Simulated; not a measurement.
The numbers below are computed, except where a source is named.
Ionisation ladder of neptunium, from Np LXXXIX to Np XCIII. Each ion is in the ground configuration listed by NIST, and IE = E(next ion) - E(this ion), with E = 0 for the bare nucleus. Code: a radial shooting solver on a logarithmic mesh with Libxc functionals. Model: non-relativistic Kohn-Sham, PBE, spin-polarised, spherical densities, point nucleus; open shells are filled with parallel spins first (spin-orbit coupling, left out, can overturn this in heavy ions); relativity is left out, which matters for an element this heavy.

species    configuration  IE, Delta-SCF (eV)  -e(HOMO) (eV)   HOMO  <r> HOMO (bohr)  IE, NIST (eV)    kind  error (eV)
Np LXXXIX   [He] 2s2 2p1               27505          27309  2p up           0.0551          32500  theory     -4995.1
Np XC           [He] 2s2               28053          27908     2s           0.0656          33300  theory     -5247.3
Np XCI          [He] 2s1               28426          28281  2s up           0.0654          33722  theory     -5295.7
Np XCII             [He]              116082         115507     1s           0.0162         132911  theory    -16829.1
Np XCIII             1s1              117659         117081  1s up           0.0161         135202  theory    -17542.8

Reference values: NIST Atomic Spectra Database (exp. = measured, semi-emp. = semi-empirical, theory = theoretical value adopted there). Errors are taken from the NIST values before rounding. The ionisation energy per charge of the ion left behind rises most, in proportion, at Np XCII ([He]), from 312.38 to 1261.8 eV. Relativity is left out here, which matters for elements this heavy. Open shells are spherical and high-spin; term and fine-structure splittings are not resolved.

Run times: 5 timed runs behind this needed 0.03 to 0.07 s of wall time each (median 0.05 s), on one thread (processor not recorded).
